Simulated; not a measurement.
Results of a calculation; reference values are marked as such.
Hf2+, configuration [Xe] 4f14 5d2 (the NIST ground configuration). Code: a radial shooting solver on a logarithmic mesh with Libxc functionals. Model: non-relativistic Kohn-Sham, PBE, spin-polarised, spherical densities, point nucleus; open shells are filled with parallel spins first (spin-orbit coupling, left out, can overturn this in heavy ions); relativity is left out, which matters for an element this heavy.

Normalised radial functions P(r) = r R(r), r in bohr:

r,4f up,5d up
0.0008033,0.0000,0.0000
0.0009352,0.0000,0.0000
0.00108,0.0000,0.0000
0.001247,0.0000,0.0000
0.001452,0.0000,0.0000
0.001677,0.0000,0.0000
0.001937,0.0000,0.0000
0.002237,0.0000,0.0000
0.002604,0.0000,0.0000
0.003007,0.0000,0.0001
0.003473,0.0000,0.0001
0.004043,0.0000,0.0001
0.004669,0.0000,0.0002
0.005393,0.0000,0.0003
0.006278,0.0000,0.0004
0.00725,0.0000,0.0006
0.008373,0.0000,0.0010
0.00967,0.0001,0.0014
0.01126,0.0001,0.0022
0.013,0.0002,0.0032
0.01501,0.0003,0.0048
0.01748,0.0005,0.0071
0.02019,0.0008,0.0103
0.02331,0.0014,0.0147
0.02714,0.0024,0.0212
0.03134,0.0040,0.0296
0.0362,0.0066,0.0408
0.04181,0.0108,0.0552
0.04867,0.0178,0.0744
0.05621,0.0282,0.0964
0.06491,0.0438,0.1215
0.07557,0.0686,0.1499
0.08727,0.1028,0.1758
0.1008,0.1508,0.1966
0.1173,0.2201,0.2074
0.1355,0.3066,0.2006
0.1565,0.4149,0.1718
0.1807,0.5442,0.1176
0.2104,0.6983,0.0338
0.243,0.8517,-0.0637
0.2806,0.9993,-0.1654
0.3267,1.1317,-0.2573
0.3773,1.2189,-0.3096
0.4357,1.2563,-0.3118
0.5073,1.2365,-0.2517
0.5858,1.1656,-0.1391
0.6766,1.0543,0.0146
0.7814,0.9165,0.1902
0.9096,0.7580,0.3758
1.051,0.6089,0.5315
1.213,0.4703,0.6513
1.412,0.3420,0.7278
1.631,0.2413,0.7492
1.884,0.1619,0.7236
2.193,0.0999,0.6537
2.533,0.0591,0.5583
2.925,0.0324,0.4476
3.378,0.0163,0.3350
3.933,0.0070,0.2270
4.542,0.0028,0.1430
5.245,0.0010,0.0807
6.106,0.0003,0.0383
7.052,0.0001,0.0162

4f up: eigenvalue -37.839 eV, 0 radial nodes, <r> = 0.653 bohr, 90 % of the charge inside 1.10 bohr. 5d up: eigenvalue -17.894 eV, 2 radial nodes at r = 0.222, 0.668 bohr, <r> = 2.06 bohr, 90 % of the charge inside 3.19 bohr.

Timing: the run behind this needed 0.27 s of wall time on one thread (processor not recorded).
